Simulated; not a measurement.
Basis sets compared for (HBe-mu-NMe2)2 (C4H14Be2N2). Charge 0, multiplicity 1. Geometry PBE-D4/def2-SVP. The program on 4 threads of Arm Neoverse V1 on a shared host; times are rough, and most runs start from earlier orbitals.

```tsv
atom	x (Å)	y (Å)	z (Å)
Be1	-0.2248	0.2616	-1.1021
Be2	0.0923	-0.2810	1.1162
C3	-1.4269	1.9118	0.6715
C4	0.9679	2.1378	0.3845
C5	1.4554	-1.7922	-0.6464
C6	-0.9134	-2.2445	-0.4183
N7	-0.1791	1.2198	0.3239
N8	0.1399	-1.2248	-0.3195
H9	-0.4923	0.5690	-2.4035
H10	0.1994	-0.6142	2.4343
H11	-1.3888	2.3251	1.7051
H12	-2.2878	1.2120	0.6234
H13	-1.6370	2.7498	-0.0314
H14	0.8502	2.9852	-0.3289
H15	1.9094	1.6096	0.1206
H16	1.0984	2.5606	1.4068
H17	1.4795	-2.1935	-1.6853
H18	1.7275	-2.6181	0.0500
H19	2.2482	-1.0177	-0.5703
H20	-0.7325	-3.0865	0.2881
H21	-0.9809	-2.6617	-1.4489
H22	-1.9043	-1.8082	-0.1699
```

Another isomer (singlet) lies 1.91 eV lower at PBE0-D4/def2-TZVP; other spin states weren't run for this one.

Binding counts from free atoms (Be singlet, C triplet, N quartet, H doublet) in the same basis, without a counterpoise term.

```csv
level,functions,energy (Eh),HOMO (eV),LUMO (eV),binding per atom (eV),wall time
PBE-D4/def2-SVP,172,-299.2719,-5.50,-1.16,3.87,3.1 s
PBE0-D4/def2-SVP,172,-299.3307,-6.80,-0.29,3.82,4.7 s
```

Q: Estimate the rows for PBE-D4/def2-TZVP (with forces), PBE0-D4/def2-TZVP.

A: 
```json
{"level": "PBE-D4/def2-TZVP (with forces)", "functions": "308", "energy (Eh)": "-299.5995", "HOMO (eV)": "-5.56", "LUMO (eV)": "-1.24", "binding per atom (eV)": "3.83", "wall time": "6.5 s"}
{"level": "PBE0-D4/def2-TZVP", "functions": "308", "energy (Eh)": "-299.6513", "HOMO (eV)": "-6.82", "LUMO (eV)": "-0.37", "binding per atom (eV)": "3.78", "wall time": "7.5 s"}
```
